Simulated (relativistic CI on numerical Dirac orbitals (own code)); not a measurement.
## Ac XI: computed level list

These numbers are calculated, not measured: Dirac-Coulomb-Breit CI, orbitals from a KLI potential per configuration, model QED (radiative potential, 1s self-energy scaled to tabulated hydrogen-like ionisation energies), unscaled Slater integrals (own radial code, finite nucleus).

Configuration list (outside the closed core [Xe] 4f14): 5d¹⁰6s, 5d¹⁰6p, 5d¹⁰6d, 5d¹⁰5f, 5d⁹6s², 5d¹⁰6f, 5d⁹6s5f, 5d¹⁰6g, 5d¹⁰7s, 5d⁹6s6p, 5d¹⁰7p, 5d⁹6s5g. Double excitations out of closed p, d and f shells are left out; levels of such configurations are missing from the list, as are those of other unlisted configurations, and high levels can miss mixing partners.

The lowest level is 5d¹⁰6s ²S1/2, with 100 % of that term; Hund's rules for 5d¹⁰6s give ²S with J = 1/2, in agreement.

```
No.  Configuration  Term     J   E (eV)    %  Lifetime (s)           jj configuration (%)
  1         5d¹⁰6s    ²S   1/2   0.0000  100                                     6s (100)
  2         5d¹⁰6p   ²P°   1/2  18.3097   99      2.80e-10                     6p1/2 (99)
  3         5d¹⁰6p   ²P°   3/2  28.6291   99      7.46e-11                     6p3/2 (99)
  4         5d¹⁰5f   ²F°   5/2  37.3115  100      1.31e-04                    5f5/2 (100)
  5         5d¹⁰5f   ²F°   7/2  37.8682  100      3.50e-03                    5f7/2 (100)
  6         5d⁹6s²    ²D   5/2  52.8350   99      2.31e-09                   5d5/2^5 (99)
  7         5d¹⁰6d    ²D   3/2  55.9559   97      1.94e-11                     6d3/2 (97)
  8         5d¹⁰6d    ²D   5/2  57.7328   99      2.93e-11                     6d5/2 (99)
  9         5d⁹6s²    ²D   3/2  59.3466   97      6.85e-10           5d3/2^3 5d5/2^6 (97)
 10        5d⁹6s6p   ⁴P°   5/2  67.9458   47      1.40e-08          5d5/2^5 6s 6p1/2 (98)
 11         5d¹⁰7s    ²S   1/2  69.5580  100      1.71e-11                       7s (100)
 12        5d⁹6s6p   ⁴F°   7/2  69.8200   48      9.29e-10          5d5/2^5 6s 6p1/2 (94)
 13        5d⁹6s6p   ²F°   5/2  69.8762   45      1.38e-09          5d5/2^5 6s 6p1/2 (92)
 14        5d⁹6s6p   ⁴D°   3/2  70.4278   26      6.33e-10          5d5/2^5 6s 6p1/2 (93)
 15        5d⁹6s6p   ⁴F°   3/2  74.5188   74      3.43e-10  5d3/2^3 5d5/2^6 6s 6p1/2 (97)
 16        5d⁹6s6p   ²F°   5/2  76.4641   40      8.85e-10  5d3/2^3 5d5/2^6 6s 6p1/2 (91)
 17        5d⁹6s6p   ²P°   3/2  76.5737   29      3.80e-11  5d3/2^3 5d5/2^6 6s 6p1/2 (87)
 18        5d⁹6s6p   ⁴D°   1/2  76.8805   61      3.71e-11  5d3/2^3 5d5/2^6 6s 6p1/2 (87)
 19         5d¹⁰7p   ²P°   1/2  77.6485   94      4.14e-11                     7p1/2 (94)
 20        5d⁹6s6p   ⁴F°   9/2  78.4160  100      2.08e-04         5d5/2^5 6s 6p3/2 (100)
 21        5d⁹6s6p   ²D°   5/2  79.8813   46      1.79e-09          5d5/2^5 6s 6p3/2 (95)
 22        5d⁹6s6p   ²P°   3/2  79.9164   36      2.59e-11          5d5/2^5 6s 6p3/2 (92)
 23        5d⁹6s6p   ⁴D°   7/2  79.9507   65      7.89e-08          5d5/2^5 6s 6p3/2 (99)
 24        5d⁹6s6p   ²P°   1/2  80.1442   83      1.14e-11          5d5/2^5 6s 6p3/2 (93)
 25         5d¹⁰7p   ²P°   3/2  81.8607   96      2.96e-11                     7p3/2 (96)
 26        5d⁹6s6p   ²P°   3/2  84.0430   71      1.50e-11          5d5/2^5 6s 6p3/2 (86)
 27        5d⁹6s6p   ²F°   7/2  84.0837   80      2.74e-11          5d5/2^5 6s 6p3/2 (87)
 28        5d⁹6s5f   ⁴P°   1/2  84.1151   52      1.63e-10          5d5/2^5 6s 5f5/2 (52)
 29        5d⁹6s5f   ⁴P°   1/2  84.9929   43      4.07e-10  5d3/2^3 5d5/2^6 6s 6p3/2 (54)
 30        5d⁹6s6p   ²D°   5/2  85.2586   75      2.35e-11          5d5/2^5 6s 6p3/2 (88)
 31        5d⁹6s5f   ⁴P°   3/2  85.2779   80      8.99e-11          5d5/2^5 6s 5f5/2 (68)
 32        5d⁹6s6p   ⁴D°   3/2  85.8117   46      5.59e-11  5d3/2^3 5d5/2^6 6s 6p3/2 (89)
 33        5d⁹6s6p   ²F°   7/2  85.9211   65      3.02e-10  5d3/2^3 5d5/2^6 6s 6p3/2 (90)
 34        5d⁹6s6p   ⁴D°   5/2  86.2991   32      4.19e-10  5d3/2^3 5d5/2^6 6s 6p3/2 (90)
 35        5d⁹6s5f   ⁴P°   5/2  86.5740   64      2.78e-08          5d5/2^5 6s 5f7/2 (52)
 36        5d⁹6s5f   ⁴H°  13/2  87.0074  100      5.40e-03         5d5/2^5 6s 5f7/2 (100)
 37        5d⁹6s5f   ²P°   1/2  87.0108   80      7.25e-10          5d5/2^5 6s 5f5/2 (91)
 38         5d¹⁰6f   ²F°   5/2  87.1083   99                                   6f5/2 (99)
 39        5d⁹6s5f   ⁴H°  11/2  87.2812   77      2.04e-05          5d5/2^5 6s 5f5/2 (70)
 40         5d¹⁰6f   ²F°   7/2  87.4421   98                                   6f7/2 (98)
 41        5d⁹6s5f   ⁴H°   9/2  87.7679   53      5.87e-06          5d5/2^5 6s 5f5/2 (96)
 42        5d⁹6s5f   ²P°   3/2  88.2836   42      3.72e-10          5d5/2^5 6s 5f5/2 (73)
 43        5d⁹6s5f   ⁴F°   7/2  88.2916   52      3.88e-08          5d5/2^5 6s 5f5/2 (68)
 44        5d⁹6s5f   ⁴F°   5/2  88.4121   46      6.58e-08          5d5/2^5 6s 5f5/2 (65)
 45        5d⁹6s5f   ²D°   3/2  88.6463   48      3.97e-09          5d5/2^5 6s 5f7/2 (75)
 46        5d⁹6s5f   ⁴F°   9/2  88.7873   70      2.52e-05          5d5/2^5 6s 5f7/2 (62)
 47        5d⁹6s5f   ²H°  11/2  89.2362   98      5.50e-06          5d5/2^5 6s 5f7/2 (71)
 48        5d⁹6s5f   ²G°   7/2  89.2782   35      5.72e-08          5d5/2^5 6s 5f5/2 (78)
 49        5d⁹6s5f   ²G°   9/2  89.6377   39      5.10e-06          5d5/2^5 6s 5f7/2 (53)
 50        5d⁹6s5f   ⁴G°  11/2  89.7538   80      1.48e-05         5d5/2^5 6s 5f7/2 (100)
 51        5d⁹6s5f   ²F°   5/2  89.8797   41      2.92e-10          5d5/2^5 6s 5f5/2 (79)
 52        5d⁹6s6p   ²P°   1/2  90.1882   83      1.66e-11  5d3/2^3 5d5/2^6 6s 6p3/2 (92)
 53        5d⁹6s5f   ²F°   7/2  90.2177   34      4.45e-09          5d5/2^5 6s 5f7/2 (92)
 54        5d⁹6s6p   ²F°   5/2  90.7707   66      2.85e-11  5d3/2^3 5d5/2^6 6s 6p3/2 (82)
 55        5d⁹6s5f   ⁴D°   1/2  91.2070   77      3.95e-11  5d3/2^3 5d5/2^6 6s 5f5/2 (47)
 56        5d⁹6s5f   ²D°   5/2  91.2258   40      6.36e-10          5d5/2^5 6s 5f7/2 (85)
 57        5d⁹6s5f   ²F°   7/2  91.3790   71      2.29e-09          5d5/2^5 6s 5f7/2 (56)
 58        5d⁹6s5f   ²G°   9/2  91.3802   67      5.26e-06          5d5/2^5 6s 5f7/2 (79)
 59        5d⁹6s6p   ²D°   3/2  91.5402   61      2.23e-11  5d3/2^3 5d5/2^6 6s 6p3/2 (70)
 60        5d⁹6s5f   ⁴D°   3/2  91.8967   40      3.66e-11  5d3/2^3 5d5/2^6 6s 5f5/2 (28)
 61        5d⁹6s5f   ⁴H°   7/2  93.5338   63      4.26e-07  5d3/2^3 5d5/2^6 6s 5f5/2 (87)
 62        5d⁹6s5f   ²D°   5/2  93.5910   42      1.36e-07  5d3/2^3 5d5/2^6 6s 5f7/2 (79)
 63        5d⁹6s5f   ⁴H°   9/2  94.1413   41      3.10e-06  5d3/2^3 5d5/2^6 6s 5f5/2 (69)
 64        5d⁹6s5f   ²D°   3/2  94.4163   51      1.09e-09  5d3/2^3 5d5/2^6 6s 5f5/2 (82)
 65        5d⁹6s5f   ⁴F°   5/2  94.9631   42      1.97e-08  5d3/2^3 5d5/2^6 6s 5f5/2 (71)
 66        5d⁹6s5f   ²H°  11/2  95.0554   62      2.49e-06  5d3/2^3 5d5/2^6 6s 5f7/2 (98)
 67        5d⁹6s5f   ²D°   3/2  95.1647   48      2.12e-10  5d3/2^3 5d5/2^6 6s 5f7/2 (71)
 68        5d⁹6s5f   ⁴G°   7/2  95.7054   35      9.15e-07  5d3/2^3 5d5/2^6 6s 5f7/2 (81)
 69        5d⁹6s5f   ²H°   9/2  95.8568   58      1.39e-05  5d3/2^3 5d5/2^6 6s 5f7/2 (71)
 70        5d⁹6s5f   ⁴G°   5/2  96.1981   48      6.70e-09  5d3/2^3 5d5/2^6 6s 5f5/2 (85)
```

Energies count from the lowest computed level; ° marks odd parity; lifetimes are radiative, by E1, M1, E2, M2, E3 decay to levels of this space only; some are left blank where a channel outside the calculation adds to the decay or the decay crosses a small, uncertain gap. Filled j subshells are mostly left out of the jj labels.

The mean weight of the leading LS term, summed over parents, in these 70 levels is 65 %, and that of the leading jj configuration (from the same eigenvectors) 84 %, so jj coupling describes them better and the LS labels are nominal.

At this charge transitions that keep the count of f electrons are usually good to a few per cent. Levels and lines within the n = 5 or 6 shells can be off by up to 10 % or somewhat more, and those that change n by about 2 %, since core polarisation is missing. Levels that differ in their count of f electrons can be misplaced by several ten thousand cm⁻¹, since the correlation energy of f electrons is missing or only estimated; rates across such gaps can be off by orders of magnitude.

LS names give the leading component of a level, which can be under half, so a name can repeat, a term be missing and a line seem to break the LS rules.

Time and hardware: the run behind this needed 1.3 s (wall time) on one thread of Intel Xeon Platinum 8375C (Ice Lake). The host was shared with other jobs.
